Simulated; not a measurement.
Ionisation ladder of cobalt, from Co IV to Co XIV. Each ion is in the ground configuration listed by NIST, and IE = E(next ion) - E(this ion). Method: Dirac Kohn-Sham, PBEsol, spin-unpolarised, spherical densities, point nucleus; open shells fill j = l - 1/2 first; computed with a radial shooting solver on a logarithmic mesh with Libxc functionals.

Co IV: configuration [Ar] 3d6; E (hartree) -1389.68488; IE, Delta-SCF (eV) 55.176; -e(HOMO) (eV) 45.002; HOMO 3d5/2; <r> HOMO (bohr) 0.941; IE, NIST (eV) 51.3; kind semi-emp.; error (eV) +3.906
Co V: configuration [Ar] 3d5; E (hartree) -1387.65720; IE, Delta-SCF (eV) 77.126; -e(HOMO) (eV) 65.763; HOMO 3d5/2; <r> HOMO (bohr) 0.879; IE, NIST (eV) 79.5; kind semi-emp.; error (eV) -2.374
Co VI: configuration [Ar] 3d4; E (hartree) -1384.82287; IE, Delta-SCF (eV) 101.58; -e(HOMO) (eV) 89.126; HOMO 3d3/2; <r> HOMO (bohr) 0.827; IE, NIST (eV) 102.0; kind semi-emp.; error (eV) -0.4
Co VII: configuration [Ar] 3d3; E (hartree) -1381.08981; IE, Delta-SCF (eV) 127.81; -e(HOMO) (eV) 114.37; HOMO 3d3/2; <r> HOMO (bohr) 0.786; IE, NIST (eV) 128.9; kind semi-emp.; error (eV) -1.1
Co VIII: configuration [Ar] 3d2; E (hartree) -1376.39274; IE, Delta-SCF (eV) 155.94; -e(HOMO) (eV) 141.57; HOMO 3d3/2; <r> HOMO (bohr) 0.751; IE, NIST (eV) 158; kind semi-emp.; error (eV) -1.9
Co IX: configuration [Ar] 3d1; E (hartree) -1370.66222; IE, Delta-SCF (eV) 185.84; -e(HOMO) (eV) 170.60; HOMO 3d3/2; <r> HOMO (bohr) 0.720; IE, NIST (eV) 186.1; kind exp.; error (eV) -0.3
Co X: configuration [Ar]; E (hartree) -1363.83261; IE, Delta-SCF (eV) 275.38; -e(HOMO) (eV) 259.99; HOMO 3p3/2; <r> HOMO (bohr) 0.716; IE, NIST (eV) 275.4; kind semi-emp.; error (eV) 0.0
Co XI: configuration [Ne] 3s2 3p5; E (hartree) -1353.71258; IE, Delta-SCF (eV) 306.74; -e(HOMO) (eV) 290.92; HOMO 3p3/2; <r> HOMO (bohr) 0.702; IE, NIST (eV) 305.3; kind semi-emp.; error (eV) +1.4
Co XII: configuration [Ne] 3s2 3p4; E (hartree) -1342.44003; IE, Delta-SCF (eV) 338.92; -e(HOMO) (eV) 322.70; HOMO 3p3/2; <r> HOMO (bohr) 0.688; IE, NIST (eV) 336.1; kind semi-emp.; error (eV) +2.8
Co XIII: configuration [Ne] 3s2 3p3; E (hartree) -1329.98480; IE, Delta-SCF (eV) 371.86; -e(HOMO) (eV) 355.27; HOMO 3p3/2; <r> HOMO (bohr) 0.676; IE, NIST (eV) 379; kind semi-emp.; error (eV) -6.6
Co XIV: configuration [Ne] 3s2 3p2; E (hartree) -1316.31926; IE, Delta-SCF (eV) 408.51; -e(HOMO) (eV) 391.49; HOMO 3p1/2; <r> HOMO (bohr) 0.659; IE, NIST (eV) 410; kind semi-emp.; error (eV) -1.5

Reference values: NIST Atomic Spectra Database (exp. = measured, semi-emp. = semi-empirical, theory = theoretical value adopted there). Errors are taken from the NIST values before rounding. The ionisation energy per charge of the ion left behind rises most, in proportion, at Co X ([Ar]), from 20.649 to 27.538 eV. Against the entries that are not theoretical the mean signed error is +0.1 % and the largest +7.6 %. Spin polarisation and multiplet splitting are left out, so open shells lie too high by an amount that depends on their filling.

Beside tabulated values, note that spin-unpolarised runs miss the spin-polarisation part of the exchange energy of open shells.

Run times: 12 timed runs behind this took 0.07 to 3.5 s of wall time each (median 0.08 s), on one thread (processor not recorded).
